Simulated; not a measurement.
A geometry optimisation was started from the structure below. CuCl2 (intended: SMILES [Cl][Cu][Cl]), every atom displaced at random, sigma 0.40 A.

```xyz
3

Cu    -0.2066    -0.0451     0.0045
Cl     1.4269     0.8418    -1.4208
Cl    -1.2203    -0.7967     1.4163
```
Charge 0, spin multiplicity 2.

Method: PBE0/def2-TZVP, unrestricted as run.

After 5 energy evaluations the energy has fallen by 15.6 kcal/mol and the intended bonds are there. The end point (D∞h): minimum.

Final geometry:
```xyz
3

Cu    -0.0020     0.0002    -0.0017
Cl     1.2922     0.8025    -1.3919
Cl    -1.2902    -0.8027     1.3936
```

At the end point <S²> = 0.76. This linear structure has bending modes that are not degenerate, as happens for one component of a Π or Δ state; one real determinant describes such a state only in part. The multiplicity was held at 2; other spin states were not compared, and one may lie lower. Bonds are judged by distance (1.2 times the sum of covalent radii, 1.32 for bridging hydrogen, 1.5 where pieces are held stiffly; atoms across a flat four-ring of two O, N, S or halogen bridges, and doubly bridged s-block atoms, are not joined).

The first relaxation and Hessian took very roughly 9 core-minutes.
